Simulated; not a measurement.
Reactions of BH₃SSi (`B1[SiH2]S1`).

Isolated molecules relaxed with PBE0-D4/def2-TZVP; ΔE leaves out vibrations. CCSD(T)/CBS adds triple-zeta CCSD(T) − MP2 to the extrapolated MP2 energy (def2 sets, frozen cores). This one scheme is used for every species, atoms too. Functionals use def2-TZVPP. Open shells (•) are unrestricted, without spin–orbit coupling. Spin–orbit coupling would lower the free atoms: a little for B, S, Si. For Ge outer-core shells are correlated without core-valence functions, so the limit isn't a true one: a few kJ/mol of doubt a bond, and 10 to 20 or more in all where bonds break to atoms. Scalar relativity is left out up to krypton. Each species was taken in one conformer, which may not be the lowest.

```json
{"reaction": "`B1[SiH2]S1` + `[SH][Ge][Cl]` → `ClB1[SiH2]S1` + `[SH][GeH]`", "CCSD/CBS(def2) (kJ/mol)": "53", "MP2/CBS(def2) (kJ/mol)": "54", "HF/CBS(def2) (kJ/mol)": "55", "ωB97X-V (kJ/mol)": "51"}
{"reaction": "`B1[SiH2]S1` + `CCN` → `NB1[SiH2]S1` + `CC`", "CCSD/CBS(def2) (kJ/mol)": "-179", "MP2/CBS(def2) (kJ/mol)": "-186", "HF/CBS(def2) (kJ/mol)": "-181", "ωB97X-V (kJ/mol)": "-180"}
{"reaction": "`B1[SiH2]S1` → B• + 3 H• + S• + Si•", "CCSD/CBS(def2) (kJ/mol)": "1870", "MP2/CBS(def2) (kJ/mol)": "1934", "HF/CBS(def2) (kJ/mol)": "1420", "ωB97X-V (kJ/mol)": "1930"}
{"reaction": "`B1[SiH2]S1` + `C=C(C)C(C)=O` → `CB1[SiH2]S1` + `C=CC(C)=O`", "CCSD/CBS(def2) (kJ/mol)": "-35", "MP2/CBS(def2) (kJ/mol)": "-35", "HF/CBS(def2) (kJ/mol)": "-38", "ωB97X-V (kJ/mol)": "-34"}
```

Problem. Give the CCSD(T)/CBS values in the same order. (Best estimate.)

Solution. The calculation gave: 53, -179, 1905, -35 kJ/mol.

Largest T1 diagnostic: 0.017, for `B1[SiH2]S1`.

Wall times of runs on species here (4 to 14 atoms): PBE0-D4/def2-TZVPP single point (10 runs), 0.65 to 9 s each; wB97X-V/def2-TZVPP single point (10 runs), 2.4 to 23 s each; PBE0-D4/def2-TZVP relaxation (10 runs), 2.7 to 83 s each; CCSD(T)/def2-TZVPP single point (10 runs), 6 s to 19 min each; PBE0-D4/def2-TZVP vibrational analysis (9 runs), 20 s to 8.1 min each. They ran on 2 to 4 threads of various AMD EPYC and Arm Neoverse processors (where recorded). Some hosts were shared, and the program was a development build.
